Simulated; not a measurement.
All-electron atom: neutral copernicium in [Rn] 5f14 6d10 7s2 (a chosen configuration; the ground configuration is not known).

Method: scalar-relativistic Kohn-Sham, r2SCAN, spin-unpolarised, spherical densities, finite nucleus; meta-GGA in the generalised Kohn-Sham scheme; Fermi nuclear charge, rms radius 6.07 fm (estimated from 0.836 A^(1/3) + 0.57 fm); computed with a radial shooting solver on a logarithmic mesh with Libxc functionals.

Energy parts (eV):
| part | energy |
|---|---|
| total | -1276627.24 |
| kinetic | 1689471.39 |
| electron-nucleus | -3402566.85 |
| Hartree | 455028.84 |
| exchange-correlation | -18560.62 |

Orbitals (lengths in bohr, moments of r in powers of bohr):
orbital  occ.  eigenvalue (eV)      <r^4>
1s          2        -192337.6  6.225e-08
2s          2        -39194.27  7.571e-06
2p          6        -29445.89  9.221e-06
3s          2        -10517.65  0.0002696
3p          6        -7911.747  0.0004016
3d         10        -6324.689  0.0003253
4s          2        -3007.414   0.005029
4p          6        -2162.919   0.008178
4d         10        -1556.566   0.009992
4f         14        -994.3846   0.009117
5s          2        -776.0288    0.07384
5p          6        -497.3554     0.1343
5d         10        -276.4032     0.2305
5f         14         -73.6246     0.5765
6s          2        -137.4405      1.314
6p          6         -62.5897      3.459
6d         10          -8.4068      23.51
7s          2          -9.6132      72.06

The highest occupied level is 6d at -8.407 eV. The density falls to 0.001 e/bohr^3 at r = 4.27 bohr. Summed over all electrons, <r^2> = 77.53 bohr^2, which gives a Langevin (diamagnetic) susceptibility term of -61.4 x 10^-6 cm^3/mol. The electron density at the nucleus is 4.052e+07 e/bohr^3 (large components only).

Time and hardware: the run behind this took 0.19 s of wall time on one thread (processor not recorded).
